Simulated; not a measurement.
Reactions of C$_{3}$H$_{7}$Al, SMILES `C=[C](C)[AlH2]`.

Isolated molecules relaxed with PBE0-D4/def2-TZVP; ΔE leaves out vibrations. CCSD(T)/CBS is the MP2 limit (def2-TZVPP, def2-QZVPP) plus CCSD(T) − MP2 in def2-TZVPP, frozen cores. This one scheme is used for every species. Elements past krypton have def2 core potentials. For Ge, Te outer-core shells are correlated without core-valence functions, which leaves a few kJ/mol of doubt a bond. Scalar relativity is left out up to krypton. Each species was taken in one conformer, which may not be the lowest. Close contacts that the SMILES don't draw, and that count in the energies: Al···F 1.99 Å in `[F][Al]([F])[S][AlH2]`.

Q: Order these by ΔE at CCSD(T)/CBS, lowest first. (Estimate.)
A. `C=[C](C)[AlH2]` + `[F][Al]([F])[SH]` → `[F][Al]([F])[S][AlH2]` + `C=CC`
B. `C=[C](C)[AlH2]` + H₂Te → `C=C(C)[TeH]` + `[AlH3]`
C. `C=[C](C)[AlH2]` + CH₃SH → `C=[C]([AlH2])SC` + CH₄
D. `C=[C](C)[AlH2]` + `C=C` → `C=C[C](=C)[AlH2]` + CH₄
E. `C=[C](C)[AlH2]` + `BC(B)=C` → `B[C](=C)[AlH2]` + `BC(=C)C`
F. `C=[C](C)[AlH2]` + `O=CN[SiH3]` → `O=C[N]([AlH2])[SiH3]` + `C=CC`
G. `C=[C](C)[AlH2]` + `F[SiH](Cl)[GeH3]` → `F[SiH]([AlH2])[GeH3]` + `C=C(C)Cl`
H. `C=[C](C)[AlH2]` + `OC(F)(F)Cl` → `O[C](F)(F)[AlH2]` + `C=C(C)Cl`

A: A (-35.5 kcal/mol), F (-22.3 kcal/mol), D (-8.6 kcal/mol), C (-5.0 kcal/mol), E (-1.8 kcal/mol), H (+0.3 kcal/mol), B (+7.3 kcal/mol), G (+37.2 kcal/mol).

Largest T1 diagnostic: 0.015, for `O=C[N]([AlH2])[SiH3]`.

Wall-clock times of runs on species here (3 to 12 atoms): PBE0-D4/def2-TZVPP single point (22 runs), 0.25 to 4.7 s each; PBE0-D4/def2-TZVP relaxation (22 runs), 0.85 to 60 s each; MP2/def2-QZVPP single point (17 runs), 5.5 to 34 s each; PBE0-D4/def2-TZVP vibrational analysis (19 runs), 1.5 s to 3.4 min each. They ran on 2 to 4 threads of various AMD EPYC, Arm Neoverse and Intel Xeon processors (where recorded). Some hosts were shared, so the times are rough. The program was a development build.
